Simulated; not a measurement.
`FC[NH][AlH][SH]` + `CB[Se]CF` → `CB[Se][AlH][SH]` + `FCNCF`  (formal exchange of groups at the Al–N bond)

Isolated molecules relaxed with PBE0-D4/def2-TZVP; ΔE leaves out vibrations. CCSD(T)/CBS adds triple-zeta CCSD(T) − MP2 to the extrapolated MP2 energy (def2 sets, frozen cores). DFT in def2-TZVPP. B3LYP here is the variant with VWN-RPA as its local correlation; programs differ in this. For Se outer-core shells are correlated without core-valence functions, which leaves a few kJ/mol of doubt a bond. Scalar relativity is left out up to krypton. Each species was taken in one conformer, which may not be the lowest. Close contacts that the SMILES don't draw, and that count in the energies: H···Al 1.94 Å in `CB[Se][AlH][SH]`.

`FC[NH][AlH][SH]`:

Cartesian coordinates in Å:
```
F 1.925 -0.212 1.640
C 1.664 -0.247 0.265
N 0.338 -0.632 -0.009
Al -1.026 0.484 -0.254
S -3.011 -0.404 -0.428
H 2.396 -0.944 -0.155
H 1.856 0.763 -0.108
H 0.194 -1.626 0.093
H -0.750 2.028 -0.393
H -3.586 0.791 -0.652
```

`CB[Se]CF`:

Cartesian coordinates in Å:
```
C 1.097 -0.812 1.699
B 0.233 -0.056 0.649
Se -0.017 -0.757 -1.115
C -1.121 0.653 -1.888
F -0.359 1.566 -2.567
H 0.500 -1.006 2.597
H 1.531 -1.755 1.360
H 1.913 -0.158 2.030
H -0.314 0.979 0.898
H -1.817 0.190 -2.587
H -1.646 1.157 -1.076
```

`CB[Se][AlH][SH]`:

```xyz
11

C     1.778    1.024   -0.118
B     0.450    0.266   -0.378
Se    0.110   -1.225   -1.515
Al   -1.802   -0.623   -0.291
S    -2.290   -1.755    1.520
H     2.029    0.977    0.948
H     1.655    2.089   -0.345
H     2.619    0.636   -0.693
H    -0.516    0.720    0.269
H    -2.879    0.364   -0.876
H    -1.154   -2.472    1.478
```

`FCNCF`:

Cartesian coordinates in Å:
```
F 0.039 1.900 0.644
C 0.651 0.658 0.800
N -0.163 -0.427 0.436
C -0.413 -0.692 -0.921
F -1.297 0.205 -1.517
H 0.926 0.581 1.854
H 1.546 0.667 0.172
H -0.954 -0.579 1.044
H 0.524 -0.630 -1.481
H -0.859 -1.682 -1.032
```

Q: Is it downhill or uphill in electronic energy at CCSD(T)/CBS, and by how much? (Estimate.)

A: the program gave: Downhill: ΔE = -43.7 kJ/mol.

Q: What do these levels give: PBE0-D4, B3LYP-D4, r2SCAN, HF/def2-TZVPP, MP2/def2-TZVPP, SCS-MP2/def2-TZVPP, CCSD/def2-TZVPP, HF/def2-QZVPP, MP2/def2-QZVPP, SCS-MP2/def2-QZVPP, HF/CBS(def2), MP2/CBS(def2)? (An estimate is asked.)

A: the program gave: PBE0-D4 -54.0, B3LYP-D4 -33.3, r2SCAN -46.9, HF/def2-TZVPP -27.5, MP2/def2-TZVPP -43.8, SCS-MP2/def2-TZVPP -36.2, CCSD/def2-TZVPP -36.8, HF/def2-QZVPP -26.0, MP2/def2-QZVPP -45.4, SCS-MP2/def2-QZVPP -37.3, HF/CBS(def2) -25.8, MP2/CBS(def2) -47.4 kJ/mol.

Largest T1 diagnostic among the species: 0.013.

From PBE to PBE0 (25 % exact exchange), in def2-TZVPP and without D4, ΔE moves by −4.7 kJ/mol. In def2-TZVPP, CCSD(T) changes the Hartree–Fock value by −12.6 kJ/mol (the triples alone add −3.3 kJ/mol) and MP2 changes it by −16.3 kJ/mol. The D4 term adds −5.2 kJ/mol with B3LYP and −3.1 kJ/mol with PBE0; it sums over pairs of atoms, weighted by their polarisabilities, and B3LYP, whose exchange is more repulsive, gets the larger term.

Wall times of runs on species here (10 to 11 atoms): PBE0-D4/def2-TZVPP single point (4 runs), 2.8 to 6.5 s each; B3LYP-D4/def2-TZVPP single point (4 runs), 4.3 to 10 s each; MP2/def2-QZVPP single point (4 runs), 18 to 44 s each; PBE0-D4/def2-TZVP relaxation (4 runs), 31 to 72 s each; CCSD(T)/def2-TZVPP single point (4 runs), 2.1 to 7.1 min each. They ran on 4 threads of AMD EPYC 7R43 or Arm Neoverse V1. The hosts were shared, and the program was a development build.
